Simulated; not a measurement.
Species: neutral livermorium. Configuration: [Rn] 5f14 6d10 7s2 7p4 (a chosen configuration; the ground configuration is not known). Calculated with a radial shooting solver on a logarithmic mesh with Libxc functionals: scalar-relativistic Kohn-Sham, r2SCAN, spin-polarised, spherical densities, finite nucleus; open shells are filled with parallel spins first (spin-orbit coupling, left out, can overturn this in heavy ions); meta-GGA in the generalised Kohn-Sham scheme; Fermi nuclear charge, rms radius 6.12 fm (estimated from 0.836 A^(1/3) + 0.57 fm).

Normalised radial functions P(r) = r R(r), r in bohr:

```
   r/bohr * 6p down, o 6d down, + 7s down (the largest magnitude, 1.13, reaches the edge; | marks zero, & curves that meet)
0.0008216                             & +
 0.001328                             & +
 0.002146                             o*+
 0.003468                             o*+
 0.005604                             o+*
 0.009057                             &   *
  0.01464                           + |o    *
  0.02365                          +  | o   *
  0.03823                            +| * o
  0.06178                       *     |   + o
  0.09984                       *     |+o
   0.1613                      o+     |        *
   0.2607                          o  | *+
   0.4214             *               |   +       o
    0.681                  +        o |             *
    1.101      o                      |     +                    *
    1.779             o               |        *           +
    2.874                         o   |*        +
    4.645                             &+
    7.507                             &
```

6p down: eigenvalue -96.355 eV, 4 radial nodes at r = 0.0431, 0.122, 0.271, 0.576 bohr, <r> = 1.05 bohr, 90 % of the charge inside 1.49 bohr. 6d down: eigenvalue -27.008 eV, 3 radial nodes at r = 0.113, 0.285, 0.657 bohr, <r> = 1.40 bohr, 90 % of the charge inside 2.05 bohr. 7s down: eigenvalue -21.516 eV, 6 radial nodes at r = 0.00920, 0.0414, 0.109, 0.234, 0.472, 0.987 bohr, <r> = 1.94 bohr, 90 % of the charge inside 2.79 bohr.

Run time: the run behind this took 0.3 s on one thread (processor not recorded).
